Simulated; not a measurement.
Ts, configuration [Rn] 5f14 6d10 7s1.75 7p5 7d0.25 (fractional occupations, a model configuration). Calculated with a radial shooting solver on a logarithmic mesh with Libxc functionals: Dirac Kohn-Sham, PBE, spin-unpolarised, spherical densities, finite nucleus; open shells fill j = l - 1/2 first; Fermi nuclear charge, rms radius 6.13 fm (estimated from 0.836 A^(1/3) + 0.57 fm).

Normalised radial functions P(r) = r R(r) (large component), r in bohr:

r,7d3/2
0.002839,0.0000
0.004135,0.0001
0.006023,0.0002
0.008772,0.0005
0.01288,0.0010
0.01876,0.0022
0.02732,0.0042
0.03979,0.0070
0.05795,0.0088
0.0844,0.0059
0.1239,-0.0042
0.1805,-0.0118
0.2628,-0.0020
0.3828,0.0155
0.5575,0.0076
0.812,-0.0207
1.192,-0.0252
1.736,0.0061
2.529,0.0492
3.683,0.0861
5.364,0.1144
7.876,0.1397
11.47,0.1796
16.71,0.2337
24.33,0.1956
35.44,0.0665
51.61,0.0077

7d3/2: eigenvalue -0.274 eV, 4 radial nodes at r = 0.108, 0.273, 0.619, 1.64 bohr, <r> = 18.8 bohr, 90 % of the charge inside 28.0 bohr.

Empty levels of this run are not shown, since the potential may be unsettled where no density lies.

The run behind this took 0.35 s of wall time on one thread (processor not recorded).
